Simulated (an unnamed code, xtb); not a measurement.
## Two isomers of CH12OSi4

We compare I, `C[Si]([SiH3])([SiH3])O[SiH3]`, a singlet, with II, `[SiH3]O[SiH2]C([SiH3])[SiH3]`, a singlet. Both are isolated molecules in the gas phase, relaxed with r2SCAN-D4/def2-SVP; each stands in its lowest conformer found.

I (Å):

```xyz
18

C    -0.9721   -0.9161    2.6983
O     1.0870   -0.5322    0.7369
Si   -0.2948    0.1981    1.3514
Si   -1.8736    0.4714   -0.3784
Si    0.2584    2.3186    2.2213
Si    2.2732   -0.2951   -0.4014
H    -1.8858   -0.4885    3.1419
H    -0.2283   -1.0495    3.5004
H    -1.2181   -1.9100    2.2908
H    -3.1237    1.0865    0.1711
H    -2.2282   -0.8437   -1.0007
H    -1.3432    1.3716   -1.4498
H     1.2944    2.2096    3.2970
H     0.7874    3.2160    1.1470
H    -0.9629    2.9596    2.8049
H     3.0252    0.9652   -0.1169
H     3.2074   -1.4528   -0.3512
H     1.6740   -0.1967   -1.7673
```

II (Å):

```yaml
atoms:
  - { symbol: C, position_ang: [1.8770, -0.4318, 1.5162] }
  - { symbol: O, position_ang: [-0.5994, 0.9782, 1.1909] }
  - { symbol: Si, position_ang: [-2.1627, 0.4543, 0.9917] }
  - { symbol: Si, position_ang: [0.9599, 0.9373, 0.6189] }
  - { symbol: Si, position_ang: [1.4601, -0.4120, 3.3624] }
  - { symbol: Si, position_ang: [1.5296, -2.1197, 0.7455] }
  - { symbol: H, position_ang: [-2.4373, -0.6835, 1.9161] }
  - { symbol: H, position_ang: [-3.0904, 1.5776, 1.3033] }
  - { symbol: H, position_ang: [-2.3795, 0.0061, -0.4176] }
  - { symbol: H, position_ang: [0.9405, 0.6946, -0.8587] }
  - { symbol: H, position_ang: [1.5966, 2.2561, 0.8967] }
  - { symbol: H, position_ang: [2.9624, -0.2300, 1.4215] }
  - { symbol: H, position_ang: [0.1266, -1.0426, 3.5951] }
  - { symbol: H, position_ang: [1.4322, 0.9860, 3.8914] }
  - { symbol: H, position_ang: [2.4881, -1.1893, 4.1191] }
  - { symbol: H, position_ang: [0.0536, -2.2749, 0.5528] }
  - { symbol: H, position_ang: [2.1960, -2.2397, -0.5864] }
  - { symbol: H, position_ang: [2.0059, -3.2322, 1.6241] }
```

Q: Estimate E(II) − E(I) at the level CCSD(T)/def2-SVP + ΔMP2/def2-TZVPP.

A: Calculated at CCSD(T)/def2-SVP + ΔMP2/def2-TZVPP: E(II) − E(I) = −6.7 kcal/mol, so structure II lies lower.

Level by level:

```csv
level,geometry,E(II) − E(I) (kcal/mol),departure from the last row (kcal/mol),"job, with rough time for the two"
GFN2-xTB,GFN2-xTB,−13.5,−6.8,optimisation
HF/STO-3G,GFN2-xTB,+5.7,+12.3,"single point, 0.52 s"
r2SCAN-D4/def2-SVP//GFN2-xTB,GFN2-xTB,−4.5,+2.2,"single point, 5.5 s"
r2SCAN-D4/def2-SVP,r2SCAN-D4/def2-SVP,−2.1,+4.6,"optimisation, 2.1 min"
HF/def2-SVP,r2SCAN-D4/def2-SVP,−7.9,−1.2,part of the CCSD(T) run
MP2/def2-SVP,r2SCAN-D4/def2-SVP,−8.3,−1.6,part of the CCSD(T) run
CCSD(T)/def2-SVP,r2SCAN-D4/def2-SVP,−5.7,+1.0,single point
CCSD(T)/def2-SVP + ΔMP2/def2-TZVPP,r2SCAN-D4/def2-SVP,−6.7,,"single point, 84 s"
```

As drawn, II has 2 C–Si, 2 Si–H in place of 2 Si–Si, 2 C–H.

HF/STO-3G puts the two in the other order. The largest departure from CCSD(T)/def2-SVP + ΔMP2/def2-TZVPP is that of HF/STO-3G, 12.3 kcal/mol. A small imaginary or near-zero mode remains, so no thermal terms are given. The last row adds to CCSD(T) the change of the MP2 difference between the two basis sets, here −1.0 kcal/mol.

The correlated steps freeze 22 core orbitals. Codes used: unnamed code, xtb 6.7.1; the last row on 4 threads of Arm Neoverse V2 on a shared host.

Wall time of the runs with 18 atoms in the input: unnamed code (10 runs), 0.26 to 82 s each. They ran on 4 threads of Arm Neoverse V2. The machines were shared with other jobs. The unnamed code was a development build.
